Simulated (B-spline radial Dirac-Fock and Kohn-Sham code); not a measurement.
Widths and yields of inner-shell holes in Mo⁴⁺

System: Mo⁴⁺, [Kr] 4d2, inside a Watson sphere of charge -4 and radius 2.4 Å (a model of the Madelung potential; inside it an electron's potential energy is raised by 24.0 eV).

Method: independent-particle radiative and Coulomb Auger rates from relativistic LDA hole-state orbitals, with Dirac-Fock energies. Computed with a B-spline atomic structure program.

Partial widths are in eV. Coster-Kronig decay leaves a hole in the same principal shell; its rates are the weakest part of the model, often 1.5 to 2.5 times too large and more for N holes. Holes without an open Auger channel, or with an unreliable SCF state, are not listed.

| hole | radiative | Auger | Coster-Kronig | total | fluorescence yield | lifetime (fs) |
| --- | --- | --- | --- | --- | --- | --- |
| 1s | 3.38 | 1.04 | 0 | 4.43 | 0.764 | 0.149 |
| 2s | 0.0438 | 1.02 | 4.82 | 5.89 | 0.00744 | 0.112 |
| 2p1/2 | 0.0650 | 1.51 | 0.188 | 1.77 | 0.0368 | 0.372 |
| 2p3/2 | 0.0630 | 1.63 | 0 | 1.70 | ? | ? |
| 3s | 0.000774 | 0.165 | 7.01 | 7.17 | 0.000108 | 0.0918 |
| 3p1/2 | 0.000649 | 0.189 | 2.89 | 3.08 | 0.000211 | 0.214 |
| 3p3/2 | 0.000575 | 0.194 | 3.17 | 3.36 | 0.000171 | 0.196 |
| 3d3/2 | 4.34e-05 | 0.0911 | 0 | 0.0912 | 0.000476 | 7.22 |
| 3d5/2 | 4.01e-05 | 0.0958 | 0 | 0.0959 | 0.000418 | 6.87 |
| 4s | 2.85e-05 | 0 | 0.0315 | 0.0316 | 0.000904 | 20.8 |

Question: What are the fluorescence yield and the lifetime of the 2p3/2 hole?

Answer: The yield is the radiative width over the total, 0.0372, and the lifetime is ħ/Γ = 0.388 fs.
